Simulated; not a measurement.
Reactions of CH4ClFGe, SMILES `F[CH2][GeH2][Cl]`.

Calculated with an electronic-structure code (gas phase, PBE0-D4/def2-TZVP geometries, no zero-point term in ΔE). CCSD(T)/CBS adds triple-zeta CCSD(T) − MP2 to the extrapolated MP2 energy (def2 sets, frozen cores). This one scheme is used for every species, atoms too. Functionals use def2-TZVPP. Open shells (•) are unrestricted, without spin–orbit coupling. Spin–orbit coupling would lower the free atoms: a little for C, Cl, F; clearly for Ge. def2 core potentials past Kr. For Ge, I, Se outer-core shells are correlated without core-valence functions, so the limit isn't a true one: a few kJ/mol of doubt a bond, and 10 to 20 or more in all where bonds break to atoms. Scalar relativity is left out up to krypton. One conformer a species, not always the lowest.

```csv
reaction,B2PLYP (kcal/mol),r2SCAN-D4 (kcal/mol),PBE-D4 (kcal/mol),CCSD(T)/CBS(def2) (kcal/mol)
`F[CH2][GeH2][Cl]` + HI → `[Cl][GeH2][I]` + `CF`,-26.5,-26.3,-25.6,-26.5
`F[CH2][GeH2][Cl]` → C• + Cl• + F• + Ge• + 4 H•,599.5,610.8,617.0,610.1
`F[CH2][GeH2][Cl]` + H₂S → `S[CH2][GeH2][Cl]` + H–F,-12.3,-12.5,-13.3,-16.3
`F[CH2][GeH2][Cl]` + H₂Se → `[Cl][GeH2][SeH]` + `CF`,-20.1,-19.8,-19.5,-19.9
`F[CH2][GeH2][Cl]` + `O[SiH2]F` → `F[SiH2][O][GeH2][Cl]` + `CF`,-18.9,-17.9,-15.6,-18.4
`F[CH2][GeH2][Cl]` + H₂S → `[SH][GeH2][Cl]` + `CF`,-18.8,-18.8,-18.4,-18.3
`F[CH2][GeH2][Cl]` → `FCCl` + `[GeH2]`,61.9,66.6,61.8,64.0
`F[CH2][GeH2][Cl]` + H₂S → `F[CH2][GeH2][SH]` + HCl,6.5,5.9,5.1,5.6
`F[CH2][GeH2][Cl]` → `CF` + `[Cl][GeH]`,17.5,22.6,18.6,20.1
`F[CH2][GeH2][Cl]` + `N[Si](F)(F)Cl` → `F[Si](F)(Cl)[NH][GeH2][Cl]` + `CF`,-11.6,-11.0,-10.1,-12.6
```

Largest T1 diagnostic: 0.013, for `[Cl][GeH]`.

Wall-clock times of runs on species here (2 to 10 atoms): PBE0-D4/def2-TZVPP single point (19 runs), 0.15 to 8.5 s each on 2 to 4 threads, plus one NVIDIA H100 GPU for one of the runs; PBE0-D4/def2-TZVP relaxation (18 runs), 0.6 s to 1.7 min each on 2 to 4 threads, plus one NVIDIA H100 GPU for one of the runs. They ran on various AMD EPYC, Arm Neoverse and Intel Xeon processors (where recorded). Some hosts and some GPUs were shared, so the times are rough. The program was a development build.
